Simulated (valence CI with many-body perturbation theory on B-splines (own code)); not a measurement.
Fm L: calculated level list

Method: configuration interaction combined with many-body perturbation theory (CI+MBPT): five valence electrons over a frozen Dirac-Fock core [Kr] 4d10, a basis of 7 s, 7 p, 7 d, 7 f, 4 g, 2 h functions for each j, with the one-electron correlation potential Σ1, the two-electron term Σ2, the three-electron term Σ3, Breit, model QED; selected CI, second order for the rest, scaled by the run's own slope (own B-spline code, finite nucleus).

The last digits are not significant, and no measured levels were compared; by estimate large intervals hold to a few tenths of a per cent, small ones and those within an open d or f shell to about a per cent. Among the levels kept, up to 920 cm⁻¹ of a level comes from second order outside the variational space, and about a tenth of that is noise between levels of different J, which matters for small intervals. Only levels of the ground parity were solved; by the run's estimate the other parity begins above the list, which can be wrong where configurations are misplaced.

Levels 46 to 90 of 194, with energies above the lowest level, (4f5/2^5) J=5/2. "Leading %" is the weight of the configuration and term that name the level; weights of strongly mixed levels are sums over their largest components and can fall short. In the jj column 3d3/2^4 stands for four electrons in 3d with j = 3/2.

```tsv
No.	Configuration	Term	J	E (eV)	Leading %	g	Leading jj
46	4f⁵	²H°	11/2	55.774	35	1.061	4f5/2^3 4f7/2^2 (93 %)
47	4f⁵	²G°	9/2	55.832	24	1.036	4f5/2^3 4f7/2^2 (87 %)
48	4f⁵	²D°	5/2	56.204	35	1.200	4f5/2^3 4f7/2^2 (96 %)
49	4f⁵	⁴G°	7/2	56.304	29	1.117	4f5/2^3 4f7/2^2 (88 %)
50	4f⁵	²I°	13/2	56.664	30	1.046	4f5/2^3 4f7/2^2 (93 %)
51	4f⁵	⁴P°	1/2	59.713	51	1.435	4f5/2^3 4f7/2^2 (96 %)
52	4f⁵	⁴D°	3/2	60.037	32	1.086	4f5/2^3 4f7/2^2 (84 %)
53	4f⁵	²H°	9/2	60.715	20	1.017	4f5/2^3 4f7/2^2 (83 %)
54	4f⁵	⁶P°	7/2	61.230	36	1.222	4f5/2^3 4f7/2^2 (74 %)
55	4f⁵	⁴I°	13/2	61.307	20	1.098	4f5/2^3 4f7/2^2 (70 %)
56	4f⁵	⁴I°	11/2	62.575	21	1.089	4f5/2^2 4f7/2^3 (52 %)
57	4f⁵	⁴K°	17/2	63.474	46	1.079	4f5/2^3 4f7/2^2 (77 %)
58	4f⁵	⁶H°	15/2	63.637	36	1.097	4f5/2^2 4f7/2^3 (86 %)
59	4f⁵	²H°	9/2	65.144	28	1.018	4f5/2^3 4f7/2^2 (81 %)
60	4f⁵	⁴I°	11/2	65.407	21	1.057	4f5/2^2 4f7/2^3 (53 %)
61	4f⁵	⁶H°	13/2	65.452	22	1.056	4f5/2^2 4f7/2^3 (63 %)
62	4f⁵	⁴F°	5/2	66.143	32	0.921	4f5/2^2 4f7/2^3 (87 %)
63	4f⁵	⁴H°	7/2	66.371	28	1.039	4f5/2^2 4f7/2^3 (86 %)
64	4f⁵	⁴K°	15/2	66.715	31	1.075	4f5/2^3 4f7/2^2 (58 %)
65	4f⁵	⁴G°	9/2	67.401	22	1.121	4f5/2^2 4f7/2^3 (73 %)
66	4f⁵	⁴K°	17/2	67.698	37	1.062	4f5/2^2 4f7/2^3 (85 %)
67	4f⁵	⁴M°	19/2	67.796	61	1.040	4f5/2^2 4f7/2^3 (98 %)
68	4f⁵	⁴D°	5/2	68.060	32	1.169	4f5/2^3 4f7/2^2 (68 %)
69	4f⁵	⁴D°	7/2	68.082	24	1.139	4f5/2^3 4f7/2^2 (61 %)
70	4f⁵	⁴D°	3/2	68.461	32	1.153	4f5/2^2 4f7/2^3 (79 %)
71	4f⁵	²H°	11/2	68.606	32	1.098	4f5/2^3 4f7/2^2 (85 %)
72	4f⁵	²I°	13/2	68.687	33	1.057	4f5/2^3 4f7/2^2 (83 %)
73	4f⁵	⁴F°	5/2	69.075	33	1.062	4f5/2^3 4f7/2^2 (68 %)
74	4f⁵	⁴G°	9/2	69.083	30	1.107	4f5/2^3 4f7/2^2 (63 %)
75	4f⁵	⁴I°	9/2	69.319	24	1.056	4f5/2^2 4f7/2^3 (73 %)
76	4f⁵	⁴M°	21/2	69.498	52	1.046	4f5/2^2 4f7/2^3 (96 %)
77	4f⁵	⁴P°	1/2	69.607	67	1.721	4f5/2^2 4f7/2^3 (93 %)
78	4f⁵	⁴L°	19/2	69.782	51	1.064	4f5/2^2 4f7/2^3 (99 %)
79	4f⁵	⁴K°	15/2	69.805	47	1.050	4f5/2^2 4f7/2^3 (76 %)
80	4f⁵	⁴D°	3/2	70.658	28	1.244	4f5/2^3 4f7/2^2 (63 %)
81	4f⁵	⁴G°	11/2	71.039	27	1.142	4f5/2^2 4f7/2^3 (74 %)
82	4f⁵	²M°	17/2	71.481	41	1.011	4f5/2^2 4f7/2^3 (95 %)
83	4f⁵	⁴H°	13/2	71.632	38	1.065	4f5/2^2 4f7/2^3 (92 %)
84	4f⁵	⁴G°	5/2	72.138	24	1.009	4f5/2^2 4f7/2^3 (82 %)
85	4f⁵	⁴K°	11/2	72.165	22	1.043	4f5/2^2 4f7/2^3 (88 %)
86	4f⁵	⁴F°	7/2	72.334	34	0.997	4f5/2^2 4f7/2^3 (71 %)
87	4f⁵	⁴D°	1/2	72.414	54	0.675	4f5/2^3 4f7/2^2 (73 %)
88	4f⁵	⁴D°	7/2	73.083	33	1.145	4f5/2^2 4f7/2^3 (67 %)
89	4f⁵	²H°	11/2	73.538	38	1.040	4f5/2^2 4f7/2^3 (92 %)
90	4f⁵	²O°	23/2	73.808	100	1.036	4f5/2^2 4f7/2^3 (100 %)
```

Where two levels of one J and parity lie close, their mixing, g and order are uncertain.

The run behind this took 4.7 min on one thread of Intel Xeon at 2.3 GHz. The host was shared, so the time is rough.
